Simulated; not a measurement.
Worked example: C2H5F + B(CH3)2(NH2) → C2H7N + B(CH3)2F

Gas-phase species: C2H5F `CCF`, singlet; B(CH3)2(NH2), singlet; C2H7N (ethanamine) `CCN`, singlet; B(CH3)2F, singlet. The partners trade F for NH2: C–F and B–NH2 bonds give way to C–NH2 and B–F.

Shapes, held fixed at every level: PBE0-D4/def2-TZVP. Flexible molecules stand in one conformer, not always the lowest. Programs: an electronic-structure code. The zero-point and thermal change to 298 K, harmonic and unscaled (PBE0-D4/def2-TZVP), is -1.1 kJ/mol.

At CCSD(T)/CBS estimate; 1 Eh = 2625.50 kJ/mol:

| species | energy (Eh) |
| --- | --- |
| C2H5F | -178.901408 |
| B(CH3)2(NH2) | -160.489878 |
| C2H7N | -135.016517 |
| B(CH3)2F | -204.384010 |

Work out ΔH(298 K) of the reaction at this level.


1. Products less reactants: (-135.016517) + (-204.384010) − [(-178.901408) + (-160.489878)] = -0.009241 Eh = -24.3 kJ/mol.
2. With the thermal change: -24.3 + (-1.1) = -25.4 kJ/mol.

Other levels give -29.4 (CCSD(T)/def2-SVP) to -20.6 kJ/mol (B3LYP-D4/def2-TZVPP). No measured value is set beside it here. The CBS estimate extrapolates MP2 from def2-TZVPP and def2-QZVPP and adds CCSD(T) − MP2 in the triple-zeta set, cores frozen.

Cost: 32 timed runs behind this (inputs of 8 to 12 atoms) took 0.85 s to 3.2 min of wall time each (median 5.5 s), on 2 to 4 threads of Arm Neoverse V2 (where recorded). Some hosts were shared, so the times are rough. The program was a development build.
